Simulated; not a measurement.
Task: The mean radii <r> (bohr) of the occupied orbitals of an atom or ion are listed with their occupations. Calculated with a radial shooting solver on a logarithmic mesh with Libxc functionals: Dirac Kohn-Sham, PBEsol, spin-unpolarised, spherical densities, finite nucleus; Fermi nuclear charge, rms radius of each element as measured or else 0.836 A^(1/3) + 0.57 fm.

| orbital | occ. | <r> |
|---|---|---|
| 1s1/2 | 2 | 0.01457 |
| 2s1/2 | 2 | 0.06048 |
| 2p1/2 | 2 | 0.04922 |
| 2p3/2 | 4 | 0.05890 |
| 3s1/2 | 2 | 0.1573 |
| 3p1/2 | 2 | 0.1480 |
| 3p3/2 | 4 | 0.1656 |
| 3d3/2 | 4 | 0.1431 |
| 3d5/2 | 6 | 0.1484 |
| 4s1/2 | 2 | 0.3438 |
| 4p1/2 | 2 | 0.3429 |
| 4p3/2 | 4 | 0.3786 |
| 4d3/2 | 4 | 0.3777 |
| 4d5/2 | 6 | 0.3887 |
| 4f5/2 | 6 | 0.3844 |
| 4f7/2 | 8 | 0.3900 |
| 5s1/2 | 2 | 0.7281 |
| 5p1/2 | 2 | 0.7615 |
| 5p3/2 | 4 | 0.8392 |
| 5d3/2 | 4 | 0.9521 |
| 5d5/2 | 4 | 0.9796 |
| 6s1/2 | 2 | 1.562 |
| 6p1/2 | 2 | 1.718 |
| 6p3/2 | 3 | 1.895 |
| 7p1/2 | 2 | 3.694 |

Name the element and its charge. Open shells, if any, fill j = l - 1/2 first.

Result: Z = 88, radium, charge +3: Ra3+ in [Xe] 4f14 5d8 6s2 6p5 7p2. The 1s radius gives Z: for a bare nucleus <r> = (2 gamma + 1)/(2Z) with gamma = sqrt(1 - (Z/c)^2), 0.01439 bohr for Z = 88, and screening makes it slightly larger (0.01457 here). The occupations add up to 85, and the charge is Z minus that.

The calculation behind this took 0.26 s of wall time on one thread (processor not recorded).
